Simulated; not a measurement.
Results of a calculation; reference values are marked as such.
Neutral copernicium, configuration [Rn] 5f14 6d10 7s1 7d1 (a chosen configuration; the ground configuration is not known). Level of theory: Dirac Kohn-Sham, exchange-only PBE, spin-unpolarised, spherical densities, finite nucleus; open shells fill j = l - 1/2 first; Fermi nuclear charge, rms radius 6.07 fm (estimated from 0.836 A^(1/3) + 0.57 fm) (a radial shooting solver on a logarithmic mesh with Libxc functionals).

Unscreened Slater integrals over Kohn-Sham orbitals (eV). Large and small components are both included. Empty in this configuration: 7p1/2.

integral,value
"F0(7d3/2,7d3/2)",2.2783
"F2(7d3/2,7d3/2)",1.1409
"F0(7d3/2,6d5/2)",3.0559
"F2(7d3/2,6d5/2)",0.26768
"G2(7d3/2,6d5/2)",0.043333
"G4(7d3/2,6d5/2)",0.034759
"F0(7d3/2,7s1/2)",3.0376
"G2(7d3/2,7s1/2)",0.070998
"F0(7d3/2,6d3/2)",3.0603
"F2(7d3/2,6d3/2)",0.23648
"G0(7d3/2,6d3/2)",0.033418
"G2(7d3/2,6d3/2)",0.039863
"F0(7d3/2,7p1/2)",3.0154
"G1(7d3/2,7p1/2)",0.26943
"F0(6d5/2,6d5/2)",13.846
"F2(6d5/2,6d5/2)",7.2634
"F4(6d5/2,6d5/2)",4.8298
"F0(6d5/2,7s1/2)",11.508
"G2(6d5/2,7s1/2)",4.2898
"F0(6d5/2,6d3/2)",14.389
"F2(6d5/2,6d3/2)",7.5395
"G2(6d5/2,6d3/2)",7.4935
"G4(6d5/2,6d3/2)",4.9978
"F0(6d5/2,7p1/2)",9.7168
"G3(6d5/2,7p1/2)",2.2298
"F0(7s1/2,7s1/2)",10.283
"F0(7s1/2,6d3/2)",11.774
"G2(7s1/2,6d3/2)",3.7958
"F0(7s1/2,7p1/2)",9.0104
"G1(7s1/2,7p1/2)",5.8167
"F0(6d3/2,6d3/2)",15.006
"F2(6d3/2,6d3/2)",7.9239
"F0(6d3/2,7p1/2)",9.8685
"G1(6d3/2,7p1/2)",2.6920
"F0(7p1/2,7p1/2)",8.1459

Run time: the calculation behind this took 0.27 s of wall time on one thread (processor not recorded).
